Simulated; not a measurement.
Start from `CCB(Cl)Cl` and change one atom or group to get `COB(Cl)Cl`.

PBE0-D4/def2-TZVP geometries, multiplicity 1. Each molecule was computed in one conformer, which needn't be the lowest.

```tsv
property	`CCB(Cl)Cl`
HOMO–LUMO gap (PBE/def2-TZVPP) / eV	5.33
LUMO energy (ωB97M-V/def2-TZVPP) / eV	0.93
HOMO–LUMO gap (B3LYP/def2-TZVPP) / eV	7.26
LUMO energy (B3LYP/def2-TZVPP) / eV	-1.36
LUMO energy (PBE/def2-TZVPP) / eV	-2.13
HOMO–LUMO gap (ωB97M-V/def2-TZVPP) / eV	12.06
```

(1) What does the change do to each property? (Estimate.)

## Answers

(1) The calculation gave: 
```csv
property,`COB(Cl)Cl`,shift
HOMO–LUMO gap (PBE/def2-TZVPP) / eV,6.25,0.92
LUMO energy (ωB97M-V/def2-TZVPP) / eV,1.89,0.96
HOMO–LUMO gap (B3LYP/def2-TZVPP) / eV,8.18,0.92
LUMO energy (B3LYP/def2-TZVPP) / eV,-0.42,0.94
LUMO energy (PBE/def2-TZVPP) / eV,-1.21,0.92
HOMO–LUMO gap (ωB97M-V/def2-TZVPP) / eV,13.05,0.99
```

B3LYP here is the variant with VWN-RPA as its local correlation; programs differ in this.

Positive LUMOs are unbound, so they and the gaps depend on the basis.

Wall-clock times of runs on species here (8 to 10 atoms): PBE0-D4/def2-TZVPP single point (2 runs), 3.2 to 4.5 s each; PBE0-D4/def2-TZVP vibrational analysis (2 runs), 2.4 to 2.5 min each. They ran on 2 to 4 threads of Arm Neoverse V1 (where recorded). Some hosts were shared, and the program was a development build.
